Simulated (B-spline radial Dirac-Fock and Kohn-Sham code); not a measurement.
Pu⁴⁰⁺: scattering cross sections and density moments

System: Pu⁴⁰⁺, configuration 1s2 2s2 2p6 3s2 3p6 3d10 4s2 4p6 4d10 4f8.

Method: Dirac-Fock densities. Computed with a radial atomic solver.

* Sum of ⟨r⟩: 11.14 bohr
* Sum of ⟨r²⟩: 3.387 bohr²
* Sum of ⟨1/r⟩: 760.30 per bohr
* Langevin diamagnetic susceptibility: -2.68 × 10⁻⁶ cm³/mol
* Lamb shielding (α²/3)Σ⟨1/r⟩: 13500 ppm

Coherent scattering is the Thomson cross section weighted by f₀², without anomalous dispersion; incoherent scattering is Klein-Nishina weighted by S. The Lamb formula is the non-relativistic shielding expression. Electron correlation is left out. A dash stands where the photon energy is too low for the approximation behind that column; near and below the binding energies the other columns are rough too.

```
hν (keV)  coherent (b)  incoherent (b)  incoherent per electron (b)
       1          1934               –                            –
       2          1917               –                            –
       5          1803               –                            –
      20         862.5           7.810                        0.145
      30         538.2           11.45                        0.212
      50         275.0           15.90                        0.294
     200         28.72           18.92                        0.350
     500         5.430           14.85                        0.275
```

Incoherent scattering overtakes coherent scattering between 200 and 500 keV.
